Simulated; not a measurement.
Computed with an electronic-structure code on PBE0-D4/def2-TZVP structures; ΔE is electronic, products minus reactants. CCSD(T)/CBS adds triple-zeta CCSD(T) − MP2 to the extrapolated MP2 energy (def2 sets, frozen cores). This one scheme is used for every species, atoms too. Functionals use def2-TZVPP. HSE06 is defined as in plane-wave codes. Open shells (•) are unrestricted, without spin–orbit coupling. Spin–orbit coupling would lower the free atoms: a little for B, C, O. Each species was taken in one conformer, which may not be the lowest.

Consider the atomization: `NB1N=C1O` → B• + C• + 3 H• + 2 N• + O•.

| level | ΔE (eV) |
| --- | --- |
| revPBE-D4 | 35.31 |
| HSE06-D4 | 35.31 |
| r2SCAN | 34.95 |
| CCSD(T)/def2-TZVPP | 33.43 |

Question: What does CCSD(T)/CBS give? (An estimate is asked.)

Answer: Computed: +34.61 eV. The listed levels differ from it by 0.70, 0.70, 0.34, -1.18 eV.

Largest T1 diagnostic among the species: 0.014.

From r2SCAN to r2SCAN0 (25 % exact exchange), in def2-TZVPP and without D4, ΔE moves by −0.99 eV: exact exchange takes away binding that semilocal exchange gives to molecules. The D4 term adds +0.21 eV with B3LYP and +0.11 eV with PBE0; it sums over pairs of atoms, weighted by their polarisabilities, and B3LYP, whose exchange is more repulsive, gets the larger term. In def2-TZVPP, CCSD(T) changes the Hartree–Fock value by +10.61 eV (the triples alone add +0.80 eV) and MP2 changes it by +11.90 eV; breaking electron pairs costs correlation energy, which Hartree–Fock lacks.

B3LYP here is the variant with VWN-RPA as its local correlation; programs differ in this.

For atomizations the MP2-based limit and the directly extrapolated one differ by several kJ/mol either way, and by 10 to 25 for some Ge, Se and Sn compounds, so smaller differences from it don't rank the levels.

Wall times of runs on species here (8 atoms): revPBE-D4/def2-TZVPP single point, 2.1 s; PBE-D4/def2-TZVPP single point, 2.6 s; PBE0-D4/def2-TZVPP single point, 2.7 s; PBE0-D4/def2-TZVP relaxation, 24 s; CCSD(T)/def2-TZVPP single point, 87 s; PBE0-D4/def2-TZVP vibrational analysis, 1.9 min. They ran on 2 threads of Arm Neoverse V1. The hosts were shared, and the program was a development build.
